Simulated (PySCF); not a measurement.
A GIAO shielding run with PySCF 2.14.0 with density-fitted response routines (density fitting, non-relativistic, gas phase) on SMILES C(#N)[Si@@H](CF)C(F)F, C₃H₄F₃NSi:

```
$ OMP_NUM_THREADS=1 python probes_run.py task.json out

{"job": {"kind": "nmr", "xc": "PBE0", "basis": "pcSseg-1"}, "charge": 0, "multiplicity": 1}
N      0.424774     3.012279     0.921699
C      0.392694     1.993906     0.399557
Si     0.349509     0.327487    -0.447383
C      1.134808    -0.988691     0.704861
F      2.487963    -0.760141     0.824260
C     -1.544849    -0.111001    -0.588100
F     -1.764903    -1.397813    -0.192986
F     -1.937092    -0.043680    -1.888047
H      0.944908     0.417546    -1.775667
H      1.023519    -2.003013     0.308151
H      0.724722    -0.969652     1.720559
H     -2.234856     0.522087    -0.012929
```

Hardware: 1 thread of an Intel Xeon, shared host. The job also computes population analyses, field gradients.

Problem. How large is the calculation?

Solution. 70 electrons, 163 basis functions and 865 auxiliary functions.

Problem. How long does it take, and how much memory does it need?

Solution. 58 s of wall time, with 14 SCF cycles and 5 response iterations; peak memory 0.73 GiB. Times on a shared host scatter by some tens of per cent.
